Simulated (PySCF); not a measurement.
# The 24-electron isoelectronic series, spin-free X2C

Calculated with PySCF 2.14 from differences of total energies of unrestricted determinants, without spin-orbit coupling. Each ion has its own even-tempered basis scaled to its charge (20s13p9d5f4g for the first); frozen: [Ne]. Ionisation energies in eV, correlation energies of the ion in mhartree.

```
    ion  configuration      UHF      LDA      PBE     PBE0   r2SCAN  MP2 (outer shells)  E_corr MP2  NIST (with spin-orbit, Breit and QED)
 Ga(7+)  [Ar] 3d6 (5D)   168.00   170.83   170.78   170.51   170.32              169.67      -534.5                        169.9 ± 1.7 (t)
Ag(23+)  [Ar] 3d6 (5D)   1146.8   1149.3   1149.7   1149.5   1149.6              1148.2      -540.0                           1149 ± 4 (t)
Te(28+)  [Ar] 3d6 (5D)   1614.1   1616.5   1617.1   1616.9   1617.1              1615.4      -542.0                           1618 ± 4 (t)
La(33+)  [Ar] 3d6 (5D)   2158.1   2160.4   2161.2   2161.0   2161.2              2159.4      -543.6                           2162 ± 5 (t)
Sm(38+)  [Ar] 3d6 (5D)   2779.2   2781.3   2782.3   2782.1   2782.4              2780.5      -546.0                           2782 ± 4 (t)
Ho(43+)  [Ar] 3d6 (5D)   3477.6   3479.6   3480.8   3480.5   3481.0              3478.9      -548.8                           3476 ± 4 (t)
Hf(48+)  [Ar] 3d6 (5D)   4253.8   4255.6   4257.0   4256.8   4257.3              4255.1      -551.7                           4246 ± 4 (t)
Ir(53+)  [Ar] 3d6 (5D)   5108.4   5110.0   5111.6   5111.4   5112.0              5109.7      -555.2                           5092 ± 5 (t)
Pb(58+)  [Ar] 3d6 (5D)   6041.8   6043.3   6045.1   6044.8   6045.5              6043.1      -556.9                           6015 ± 6 (t)
Fr(63+)  [Ar] 3d6 (5D)   7054.9   7056.1   7058.2   7057.9   7058.6              7056.1      -562.0                          7013 ± 19 (t)
 U(68+)  [Ar] 3d6 (5D)   8148.1   8149.1   8151.4   8151.1   8151.9              8149.4      -569.9                          8090 ± 50 (t)
Bk(73+)  [Ar] 3d6 (5D)   9322.2   9323.0   9325.6   9325.3   9326.1              9323.5      -571.7                          9240 ± 90 (t)
No(78+)  [Ar] 3d6 (5D)  10578.2  10578.7  10581.6  10581.3  10582.2             10579.5      -575.6                        10470 ± 120 (t)
Bh(83+)  [Ar] 3d6 (5D)  11916.7  11917.0  11920.2  11919.9  11920.8             11918.1      -585.3                        11780 ± 190 (t)
```

Each ion has its own basis, so a series isn't perfectly smooth.

NIST values marked (s) are semi-empirical, (t) theoretical. Open shells are high-spin determinants of the terms that Hund's rules give; for the heavier ions, far from LS coupling, these are not the ground levels.

Spin-orbit coupling of the open shells is absent from the calculated values and included in NIST's; it grows fast with Z.
